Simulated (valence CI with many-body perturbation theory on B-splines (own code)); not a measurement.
Missing levels of Md⁶¹⁺

Computed by configuration interaction combined with many-body perturbation theory (CI+MBPT): four valence electrons over a frozen Dirac-Fock core [Kr], a basis of 9 s, 9 p, 10 d, 8 f, 5 g, 3 h, 1 i functions for each j, with the one-electron correlation potential Σ1, the two-electron term Σ2, the three-electron term Σ3, Breit, model QED; selected CI, second order for the rest (own B-spline code, finite nucleus).

No measured spectrum was set against this ion. As an estimate, large intervals hold to a few tenths of a per cent, small ones and those within an open d or f shell to about a per cent. The list stops below the first excitations out of the core. Only levels of the ground parity were solved; by the run's estimate the other parity begins above the list, which can be wrong where configurations are misplaced.

| Level | E (cm⁻¹) |
| --- | --- |
| (4d3/2^4) J=0 | 0 |
| (4d3/2^3 4d5/2) J=1 | 713130 |
| (4d3/2^3 4d5/2) J=4 | 774790 |
| (4d3/2^3 4d5/2) J=2 | 793150 |
| (4d3/2^3 4d5/2) J=3 | ? |
| (4d3/2^2 4d5/2^2) J=2 [a] | 1466000 |
| (4d3/2^2 4d5/2^2) J=0 | ? |
| (4d3/2^2 4d5/2^2) J=4 [a] | ? |
| (4d3/2^2 4d5/2^2) J=3 [a] | 1494400 |
| (4d3/2^2 4d5/2^2) J=5 | ? |
| (4d3/2^2 4d5/2^2) J=6 | ? |
| (4d3/2^2 4d5/2^2) J=1 | 1539700 |
| (4d3/2^2 4d5/2^2) J=3 [b] | 1549900 |
| (4d3/2^2 4d5/2^2) J=4 [b] | 1558600 |
| (4d3/2^2 4d5/2^2) J=2 [b] | 1565800 |
| (4d3/2^2 4d5/2^2) J=2 [c] | 1626800 |
| (4d3/2^2 4d5/2^2) J=4 [c] | ? |
| (4d3/2^2 4d5/2^2) J=2 [d] | 1716900 |

Levels are named by their leading jj configuration (3d3/2^4 stands for four electrons in 3d with j = 3/2), which in mixed levels can hold well under half, so a name can repeat and another be missing. Letters in brackets count levels of one name in rising energy.

Task: The levels stand in rising order. What does the calculation give for the missing energies?

Result: (4d3/2^3 4d5/2) J=3 806910; (4d3/2^2 4d5/2^2) J=0 1469700; (4d3/2^2 4d5/2^2) J=4 [a] 1487200; (4d3/2^2 4d5/2^2) J=5 1513700; (4d3/2^2 4d5/2^2) J=6 1531100; (4d3/2^2 4d5/2^2) J=4 [c] 1651000.

The calculation behind this took 1.9 min on one thread of Intel Xeon Platinum 8488C (Sapphire Rapids). The host was shared, so the time is rough.
